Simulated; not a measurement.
The gradient vanishes at this geometry of B2F4 (point group C2v).

```xyz
6

B     -0.1779    -0.2316    -0.7811
B     -0.1779    -0.2316     0.7811
F     -0.2125    -0.2768    -2.0763
F     -0.2125    -0.2768     2.0763
F      1.2881    -0.1808     0.0000
F     -0.5075     1.1976     0.0000
```
Charge 0, spin multiplicity 1.

Q: Is this stationary point a minimum or a saddle point for PBE-D3(BJ)/def2-TZVP, restricted? Give the evidence from the Hessian.

A: Saddle of order 2, 500i, 338i cm⁻¹. Vibrational wavenumbers (cm⁻¹): 500i, 338i, 204, 244, 388, 434, 439, 617, 677, 764, 1324, 1729. The lowest imaginary mode moves mainly B1, B2, F6, F5. Stepping along it and relaxing lowers the energy by 67.9 kcal/mol: the atoms rearrange to a network that is three-dimensional, 5 bonds (2 B with 3 neighbours, 4 F with 1 neighbour), SMILES FB(F)B(F)F, and the point group is then D2d (very flat minimum (lowest mode 12 cm⁻¹; its symmetry is not resolved)). The finite-difference Hessian keeps the D3 coordination weights fixed.
